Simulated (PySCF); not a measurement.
**Computed spin Hamiltonian**

C₅H₉OSi (doublet state).
Z-matrix (Å and degrees, GFN2-xTB geometry), rows numbered from 1:
```
O 
C   1  1.4066
C   2  1.5363  1  113.86
C   3  1.4906  2  111.31  1    67.94
C   4  1.3712  3  117.33  2   118.37
C   5  1.3891  4  117.14  3     2.09
Si  6  1.8607  5  110.28  4     0.67
H   1  0.9633  2  108.61  3   -60.64
H   2  1.0923  1  105.15  3  -119.94
H   2  1.0997  1  110.54  3   123.33
H   3  1.0950  2  106.34  1   -50.71
H   4  1.0809  3  120.69  2   -61.62
H   5  1.0818  4  121.02  3  -178.34
H   6  1.0766  5  120.96  4  -179.86
H   7  1.4668  3  112.21  2    -0.08
H   7  1.4675  3  111.42  2   123.77
```

The hyperfine couplings belong to this conformer and change with its torsions.

As a line formula: `OC[C@H]1C=C[CH][SiH2]1` [radical].

Method used: UKS B3LYP, pcH-1 on C H O Si, non-relativistic, mean-field spin-orbit, GIAO (PySCF). Isolated species at its GFN2-xTB geometry (one conformer only). A GFN2-xTB geometry isn't a minimum of the functional, and hyperfine couplings can be far from their values at a DFT geometry. No stability test was run, so a lower SCF solution isn't excluded. ⟨S²⟩ is 0.773 where a pure state has 0.75.

| Quantity | Value |
| --- | --- |
| g1, g2, g3 | 2.00221, 2.00271, 2.00298 |
| g_iso | 2.00263 |
| Form of g | rhombic: the two nearest values differ by 35 % of g3 − g1 |
| ⟨S²⟩ | 0.7731 (exact 0.7500) |
| HOMO–LUMO gap, α and β orbitals | 5.66, 4.83 eV |

Isotropic coupling and dipolar principal values T1 to T3, in mT; ρ(0) is the spin density at the nucleus (MHz turned into mT with g_iso):

```
atom  isotope  a_iso  of which spin–orbit     T1     T2    T3  Mulliken spin population  ρ(0) (bohr⁻³)
  O1      17O  -0.05                 0.00  -0.03   0.00  0.02                      0.00         0.0024
  C2      13C   1.13                 0.00  -0.10  -0.09  0.18                      0.02         0.0282
  C3      13C  -0.62                 0.00  -0.04   0.01  0.02                     -0.05        -0.0154
  C4      13C   1.90                 0.00  -1.77  -1.71  3.48                      0.63         0.0474
  C5      13C  -1.57                 0.00  -0.93   0.39  0.54                     -0.25        -0.0391
  C6      13C   1.86                 0.00  -1.74  -1.69  3.43                      0.66         0.0465
 Si7     29Si   1.05                 0.00  -0.08  -0.01  0.09                     -0.03        -0.0332
  H8       1H   0.01                 0.00  -0.09  -0.07  0.16                      0.00         0.0001
  H9       1H   0.13                 0.00  -0.07  -0.04  0.11                      0.00         0.0008
 H10       1H  -0.06                 0.00  -0.09  -0.07  0.16                      0.00        -0.0004
 H11       1H   1.52                 0.00  -0.13  -0.07  0.20                      0.02         0.0095
 H12       1H  -1.42                 0.00  -0.86  -0.01  0.87                     -0.03        -0.0089
 H13       1H   0.37                 0.00  -0.17  -0.02  0.19                      0.01         0.0023
 H14       1H  -1.39                 0.00  -0.86  -0.01  0.87                     -0.03        -0.0087
 H15       1H   1.10                 0.00  -0.07  -0.05  0.12                      0.02         0.0069
 H16       1H   1.51                 0.00  -0.07  -0.06  0.12                      0.02         0.0095
```

The largest Mulliken spin populations are on C6 (+0.66), C4 (+0.63) and C5 (-0.25). The angles at C6 add up to 360.0°, so it is planar.

Axes: g3 points within 9° of the C6–H14 bond.

Under fast tumbling the dipolar parts average out, and these isotropic splittings remain (the largest six): 1 × 1H (H11, I = 1/2, 2 lines) with 1.52 mT, 1 × 1H (H16, I = 1/2, 2 lines) with 1.51 mT, 1 × 1H (H12, I = 1/2, 2 lines) with 1.42 mT, 1 × 1H (H14, I = 1/2, 2 lines) with 1.39 mT, 1 × 1H (H15, I = 1/2, 2 lines) with 1.10 mT and 1 × 1H (H13, I = 1/2, 2 lines) with 0.37 mT.

The 13C coupling of C4 (53.2 MHz) shows only in satellite lines or after enrichment, since that isotope makes up about 1.07 % of natural carbon.

The 29Si coupling of Si7 (29.4 MHz) shows only in satellite lines or after enrichment, since that isotope makes up about 4.7 % of natural silicon.

Examples of negative spin density at the nucleus (bohr⁻³): C5 (-0.0391), Si7 (-0.0332) and C3 (-0.0154).

The PySCF run behind this (16 atoms in its input) needed 79 s (wall time) on one thread of Arm Neoverse V1, with a peak memory of 1 GiB. The host was shared, so the time is rough.
